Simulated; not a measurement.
Q: The mean radii <r> (bohr) of the occupied orbitals of an atom or ion are listed with their occupations. Method: Dirac Kohn-Sham, PBE, spin-unpolarised, spherical densities, finite nucleus; Fermi nuclear charge, rms radius of each element as measured or else 0.836 A^(1/3) + 0.57 fm; computed with a radial shooting solver on a logarithmic mesh with Libxc functionals.

| orbital | occ. | <r> |
|---|---|---|
| 1s1/2 | 2 | 0.01220 |
| 2s1/2 | 2 | 0.05032 |
| 2p1/2 | 2 | 0.04025 |
| 2p3/2 | 4 | 0.05148 |
| 3s1/2 | 2 | 0.1315 |
| 3p1/2 | 2 | 0.1229 |
| 3p3/2 | 4 | 0.1430 |
| 3d3/2 | 4 | 0.1227 |
| 3d5/2 | 6 | 0.1285 |
| 4s1/2 | 2 | 0.2839 |
| 4p1/2 | 2 | 0.2808 |
| 4p3/2 | 4 | 0.3193 |
| 4d3/2 | 4 | 0.3132 |
| 4d5/2 | 6 | 0.3243 |
| 4f5/2 | 6 | 0.3076 |
| 4f7/2 | 8 | 0.3129 |
| 5s1/2 | 2 | 0.5787 |
| 5p1/2 | 2 | 0.5964 |
| 5p3/2 | 4 | 0.6771 |
| 5d3/2 | 4 | 0.7414 |
| 5d5/2 | 6 | 0.7688 |
| 6s1/2 | 2 | 1.255 |
| 6p1/2 | 1 | 1.378 |
| 6p3/2 | 4 | 1.600 |
| 5f5/2 | 6 | 1.055 |
| 5f7/2 | 4 | 1.082 |

Name the element and its charge.

A: Z = 99, einsteinium, charge +4: Es4+ in [Hg] 5f(5/2: 6, 7/2: 4) 6p(1/2: 1, 3/2: 4). The 1s radius gives Z: for a bare nucleus <r> = (2 gamma + 1)/(2Z) with gamma = sqrt(1 - (Z/c)^2), 0.01203 bohr for Z = 99, and screening makes it slightly larger (0.01220 here). The occupations add up to 95, and the charge is Z minus that.

The calculation behind this took 0.2 s on one thread (processor not recorded).
